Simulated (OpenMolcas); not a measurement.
# Pa4+ in a point-charge field

Pa4+ among 8 point charges of -2 e arranged as a hexagonal bipyramid (D6h), 2.53 Å from the ion, with the axial distance 2.985 Å.

```json
{
  "Program": "OpenMolcas",
  "Method": "CASSCF",
  "Basis": "ANO-RCC-VDZP [8s7p5d3f1g]",
  "Scalar Hamiltonian": "DKH2, point nucleus",
  "Active space": "1 electron in 7 orbitals (5f)",
  "State averaging": "2S+1 = 2 odd, 7 roots",
  "Spin-orbit coupling": "RASSI with atomic mean-field integrals over the reference wave functions"
}
```

The lowest spin-free states, above the lowest:

```json
{"State": "2S+1 = 2", "Degeneracy": "1", "E (cm-1)": "0.0", "Free-ion L (%)": "F (100)"}
{"State": "2S+1 = 2", "Degeneracy": "2", "E (cm-1)": "66.9", "Free-ion L (%)": "F (100)"}
{"State": "2S+1 = 2", "Degeneracy": "2", "E (cm-1)": "829.6", "Free-ion L (%)": "F (100)"}
{"State": "2S+1 = 2", "Degeneracy": "1", "E (cm-1)": "5392", "Free-ion L (%)": "F (100)"}
{"State": "2S+1 = 2", "Degeneracy": "1", "E (cm-1)": "6163", "Free-ion L (%)": "F (100)"}
```

The lowest levels with spin-orbit coupling:

| E (cm-1) | Degeneracy | 2S+1 | J | |mJ| (%) | g |
| --- | --- | --- | --- | --- | --- |
| 0.0 | 2 | 2 | 2.50 | 1/2 (100) | 0.86 2.57 2.57 |
| 684.7 | 2 | 2 | 2.50 | 3/2 (100) | 0.00 0.00 2.66 |
| 4178 | 2 | 2 | 2.70 | 5/2 (100) | 0.03 0.03 5.06 |
| 6396 | 2 | 2 | 3.50 | 1/2 (100) | 1.14 4.57 4.57 |
| 6697 | 2 | 2 | 3.49 | 3/2 (100) | 0.00 0.00 3.34 |
| 8680 | 2 | 2 | 3.34 | 5/2 (99) | 0.50 0.50 4.85 |
| 12284 | 2 | 2 | 3.50 | 7/2 (99) | 0.47 0.47 7.91 |

Powder χT (cm3 K/mol): 0.436 at 2 K, 0.442 at 10 K, 0.471 at 50 K, 0.508 at 100 K, 0.579 at 200 K, 0.633 at 300 K. The effective moment at 300 K is 2.828 √(χT) = 2.25 μB.

Hund's rules give f1 the level 2F5/2 with g = 0.857, so an isolated free-ion multiplet has χT = g² J(J+1) / 8 = 0.804 cm3 K/mol. The computed 0.633 at 300 K differs by -21 %, through the field's splitting, the mixing of terms and any other multiplet in reach.

Stevens parameters of the J = 5/2 multiplet, which is 4178 cm-1 wide (cm-1, z along the main axis): B20 = 2.405e+02, B40 = 2.528e+00.

This is an electrostatic model: the charges have no orbitals. An unlabelled pair can be two single states that coincide in this model. No measured value stands beside these numbers.

A state without a sure symmetry label is named by its multiplicity alone.

Cost: the OpenMolcas run behind this took 1.6 s on one thread (processor not recorded).
